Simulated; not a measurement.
Geometry (Å), basis def2-TZVPD:
```xyz
4

Sb     0.00997    -0.02854     0.00454
H     -1.73238    -0.67159    -0.02718
H     -0.54626     1.56382    -0.24857
H      1.77022     0.56327     0.04439
```

Output of a run of the program:

```
WARN dft: RAYON_NUM_THREADS=1 ignored (pool sized by the plan → 1); use --threads N
Functional definition: wB97M-V
integrals: 0.03 GiB planned
616 factors; their error is unknown
integrals: 0.06 GiB planned
217 factors; integrals over basis functions are off by at most 1.7e-5 eV
mean field: 0.40 GiB planned
mean field evaluation 1: about -6581.2426 eV, gradient 5.4e0 eV
mean field evaluation 2: about -6581.4756 eV, gradient 2.5e0 eV
mean field evaluation 4: about -6581.5161 eV, gradient 2.2e-1 eV
mean field evaluation 8: about -6581.6219 eV, gradient 8.8e-3 eV
mean field evaluation 16: about -6581.6219 eV, gradient 7.2e-5 eV
mean field -6581.62188140 eV, -241.8701429581 hartree, gradient 7.2e-5 eV, S^2 2.016300; 0 other end points of the search recorded, 0 dependent functions left out
the calculation of the forces begins
reference -6581.62192700 eV, -241.8701446336 hartree; 14, 12 occupied and 69, 71 virtual orbitals, 616 factors
Total energy: -6581.62192700 eV, -241.8701446336 hartree
Atom 0 at     0.009969    -0.028539     0.004536 Å, force    -0.085585     0.245013    -0.038944 eV/Å
Atom 1 at    -1.732377    -0.671593    -0.027176 Å, force     0.214259     0.056213     0.006990 eV/Å
Atom 2 at    -0.546256     1.563822    -0.248567 Å, force     0.073565    -0.210601     0.033475 eV/Å
Atom 3 at     1.770216     0.563267     0.044394 Å, force    -0.202239    -0.090626    -0.001520 eV/Å
Dipole moment:     0.016937    -0.048488     0.007707 e Å
```

**Question.** Write an input that produces this run.

**Answer.** The 14 and 12 occupied orbitals and S² near 2 mark a triplet: this is SbH₃ in a planar, T-shaped triplet state, not the pyramidal singlet ground state of stibine. One answer among several that fit: 
Input:
```yaml
crystal:
  periodic: [false, false, false]
  atoms:
    - {symbol: Sb, position_ang: [0.00996895, -0.02853913, 0.00453624]}
    - {symbol: H, position_ang: [-1.73237680, -0.67159349, -0.02717580]}
    - {symbol: H, position_ang: [-0.54625584, 1.56382242, -0.24856653]}
    - {symbol: H, position_ang: [1.77021627, 0.56326655, 0.04439416]}
basis:
  gaussian:
    orbitals: def2-TZVPD
hamiltonian:
  xc: {name: wB97M-V}
magnetization: {spin_polarized: true, initial_magnetization: 2}
output: {forces: true}
```
